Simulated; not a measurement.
Values are calculated unless marked as measured or tabulated.
The krypton ion Kr+, configuration [Ar] 3d10 4s2 4p5 (the NIST ground configuration).

Code: a radial shooting solver on a logarithmic mesh with Libxc functionals. Model: Dirac Kohn-Sham, BP86, spin-unpolarised, spherical densities, finite nucleus; open shells fill j = l - 1/2 first; Fermi nuclear charge, rms radius 4.1884 fm.

Energy parts (eV):
total: -75937.272
kinetic: 77981.639
electron-nucleus: -183061.526
Hartree: 31780.782
exchange-correlation: -2638.166

Orbitals (lengths in bohr, moments of r in powers of bohr; r(90%) holds 90 % of the orbital's charge):
| orbital | occ. | eigenvalue (eV) | <r> | <r^2> | <r^4> | r(90%) |
|---|---|---|---|---|---|---|
| 1s1/2 | 2 | -14168.88 | 0.04148 | 0.002318 | 0.00001385 | 0.0742 |
| 2s1/2 | 2 | -1875.990 | 0.1832 | 0.03964 | 0.002720 | 0.284 |
| 2p1/2 | 2 | -1696.498 | 0.1573 | 0.03038 | 0.001862 | 0.257 |
| 2p3/2 | 4 | -1642.639 | 0.1613 | 0.03182 | 0.002023 | 0.263 |
| 3s1/2 | 2 | -275.7962 | 0.5301 | 0.3232 | 0.1654 | 0.789 |
| 3p1/2 | 2 | -212.4367 | 0.5334 | 0.3331 | 0.1871 | 0.814 |
| 3p3/2 | 4 | -204.5130 | 0.5439 | 0.3462 | 0.2019 | 0.829 |
| 3d3/2 | 4 | -94.1153 | 0.5532 | 0.3772 | 0.3027 | 0.906 |
| 3d5/2 | 6 | -92.8112 | 0.5571 | 0.3825 | 0.3111 | 0.912 |
| 4s1/2 | 2 | -34.0577 | 1.537 | 2.696 | 11.46 | 2.27 |
| 4p1/2 | 2 | -20.1066 | 1.802 | 3.759 | 23.71 | 2.73 |
| 4p3/2 | 3 | -19.3862 | 1.839 | 3.914 | 25.70 | 2.78 |

The highest occupied level is 4p3/2 at -19.386 eV. The density falls to 0.001 e/bohr^3 at r = 3.72 bohr. Summed over all electrons, <r^2> = 31.42 bohr^2, which gives a Langevin (diamagnetic) susceptibility term of -24.9 x 10^-6 cm^3/mol. The electron density at the nucleus is 4.944e+04 e/bohr^3. For comparison, the ionisation energy in NIST's Atomic Spectra Database is 24.360 eV (measured). In exact Kohn-Sham theory the highest level is minus the ionisation energy, but local and semilocal functionals leave it too shallow, through self-interaction and a potential that decays too fast; potentials with the right tail come closer.

Beside tabulated values, note that spin-unpolarised runs miss the spin-polarisation part of the exchange energy of open shells.

The calculation behind this took 0.13 s of wall time on one thread (processor not recorded).
